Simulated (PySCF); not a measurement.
Isomers of C5H13ClSi2, mass 164.024 u with the commonest isotopes. Computed with PBE0/pcSseg-1 in PySCF (dipole) on a GFN2-xTB geometry, gas phase. One conformer each, none proved a minimum here; rigid rotors.

**Question.** Order these by radius of gyration √(Σ m r²/M), smallest first.
A. `[CH2:1]=[C:2]([CH3:3])[Si@@H:4]([Cl:5])[SiH2:6][CH2:7][CH3:8]` with C1–C2–Si4–Cl5 -10°, C2–Si4–Si6–C7 -151°, Si4–Si6–C7–C8 -179°
B. `[CH2:1]=[CH:2][SiH2:3][C@@:4]([CH3:5])([Cl:6])[CH2:7][SiH3:8]` with C1–C2–Si3–C4 -114°, C2–Si3–C4–C5 179°, Si3–C4–C7–Si8 67°
C. `[CH3:1][C@@H:2]1[SiH2:3][CH2:4][CH2:5][Si@@H:6]1[CH2:7][Cl:8]` with C5–Si6–C7–Cl8 63°, C1–C2–Si3–C4 -147°, C2–Si3–C4–C5 39°, Si3–C4–C5–Si6 -42°, C4–C5–Si6–C7 145°

**Answer.** B (2.264 Å), C (2.395 Å), A (2.513 Å).

**Question.** Order these by out-of-plane moment Σ m c² = (Ia + Ib − Ic)/2, largest first.
A. `[CH3:1][C@@H:2]1[SiH2:3][CH2:4][CH2:5][Si@@H:6]1[CH2:7][Cl:8]` with C5–Si6–C7–Cl8 63°, C1–C2–Si3–C4 -147°, C2–Si3–C4–C5 39°, Si3–C4–C5–Si6 -42°, C4–C5–Si6–C7 145°
B. `[CH2:1]=[CH:2][SiH2:3][C@@:4]([CH3:5])([Cl:6])[CH2:7][SiH3:8]` with C1–C2–Si3–C4 -114°, C2–Si3–C4–C5 179°, Si3–C4–C7–Si8 67°
C. `[CH2:1]=[C:2]([CH3:3])[Si@H:4]([CH3:5])[SiH2:6][CH2:7][Cl:8]` with C1–C2–Si4–C5 122°, C2–Si4–Si6–C7 160°, Si4–Si6–C7–Cl8 50°
D. `[CH2:1]=[C:2]([CH3:3])[Si@@H:4]([Cl:5])[SiH2:6][CH2:7][CH3:8]` with C1–C2–Si4–Cl5 -10°, C2–Si4–Si6–C7 -151°, Si4–Si6–C7–C8 -179°
E. `[SiH3:1][CH2:2][Si@@H:3]([Cl:4])[CH2:5][CH:6]1[CH2:7][CH2:8]1` with Si1–C2–Si3–Cl4 179°, C2–Si3–C5–C6 -69°, Si3–C5–C6–C7 154°
F. `[CH2:1]=[C:2]([SiH3:3])[Si@@H:4]([Cl:5])[CH2:6][CH2:7][CH3:8]` with C1–C2–Si4–Cl5 7°, C2–Si4–C6–C7 -178°, Si4–C6–C7–C8 180°

**Answer.** B (103.18 u·Å²), E (65.59 u·Å²), C (48.27 u·Å²), D (45.28 u·Å²), A (38.54 u·Å²), F (31.22 u·Å²).

**Question.** Order these by rotational constant B, smallest first.
A. `[CH2:1]=[C:2]([CH3:3])[Si@H:4]([CH3:5])[SiH2:6][CH2:7][Cl:8]` with C1–C2–Si4–C5 122°, C2–Si4–Si6–C7 160°, Si4–Si6–C7–Cl8 50°
B. `[CH2:1]=[C:2]([CH3:3])[Si@@H:4]([Cl:5])[SiH2:6][CH2:7][CH3:8]` with C1–C2–Si4–Cl5 -10°, C2–Si4–Si6–C7 -151°, Si4–Si6–C7–C8 -179°
C. `[CH3:1][C@@H:2]1[SiH2:3][CH2:4][CH2:5][Si@@H:6]1[CH2:7][Cl:8]` with C5–Si6–C7–Cl8 63°, C1–C2–Si3–C4 -147°, C2–Si3–C4–C5 39°, Si3–C4–C5–Si6 -42°, C4–C5–Si6–C7 145°
D. `[SiH3:1][CH2:2][Si@@H:3]([Cl:4])[CH2:5][CH:6]1[CH2:7][CH2:8]1` with Si1–C2–Si3–Cl4 179°, C2–Si3–C5–C6 -69°, Si3–C5–C6–C7 154°
E. `[CH2:1]=[CH:2][SiH2:3][C@@:4]([CH3:5])([Cl:6])[CH2:7][SiH3:8]` with C1–C2–Si3–C4 -114°, C2–Si3–C4–C5 179°, Si3–C4–C7–Si8 67°
F. `[CH2:1]=[C:2]([SiH3:3])[Si@@H:4]([Cl:5])[CH2:6][CH2:7][CH3:8]` with C1–C2–Si4–Cl5 7°, C2–Si4–C6–C7 -178°, Si4–C6–C7–C8 180°

**Answer.** A (582.4 MHz), B (660.5 MHz), C (693.9 MHz), F (734.6 MHz), D (944.9 MHz), E (1060 MHz).

```json
{"SMILES": "C=C(C)[Si@@H](Cl)[SiH2]CC", "point group": "C1", "Ia (u·Å²)": "316.12", "Ib (u·Å²)": "765.09", "Ic (u·Å²)": "990.65", "κ": "-0.72", "μa (D)": "0.40", "μb (D)": "1.50", "μc (D)": "0.09"}
{"SMILES": "C=C[SiH2][C@@](C)(Cl)C[SiH3]", "point group": "C1", "Ia (u·Å²)": "466.87", "Ib (u·Å²)": "476.86", "Ic (u·Å²)": "737.37", "κ": "0.89", "μa (D)": "1.24", "μb (D)": "1.00", "μc (D)": "0.39"}
{"SMILES": "C=C(C)[Si@H](C)[SiH2]CCl", "point group": "C1", "Ia (u·Å²)": "234.95", "Ib (u·Å²)": "867.77", "Ic (u·Å²)": "1006.18", "κ": "-0.90", "μa (D)": "1.23", "μb (D)": "0.49", "μc (D)": "1.40"}
{"SMILES": "C=C([SiH3])[Si@@H](Cl)CCC", "point group": "C1", "Ia (u·Å²)": "387.92", "Ib (u·Å²)": "687.98", "Ic (u·Å²)": "1013.46", "κ": "-0.41", "μa (D)": "0.42", "μb (D)": "1.24", "μc (D)": "0.26"}
{"SMILES": "C[C@@H]1[SiH2]CC[Si@@H]1CCl", "point group": "C1", "Ia (u·Å²)": "250.75", "Ib (u·Å²)": "728.33", "Ic (u·Å²)": "902.00", "κ": "-0.82", "μa (D)": "1.72", "μb (D)": "0.88", "μc (D)": "0.03"}
{"SMILES": "[SiH3]C[Si@@H](Cl)CC1CC1", "point group": "C1", "Ia (u·Å²)": "481.95", "Ib (u·Å²)": "534.86", "Ic (u·Å²)": "885.63", "κ": "0.57", "μa (D)": "0.51", "μb (D)": "1.31", "μc (D)": "0.15"}
```

Cost: 6 timed runs behind this (PBE0/pcSseg-1 NMR shielding; inputs of 21 atoms) needed 67 s to 2.9 min of wall time each (median 93 s), on one thread of various AMD EPYC, Arm Neoverse and Intel Xeon processors. The hosts were shared with other jobs.
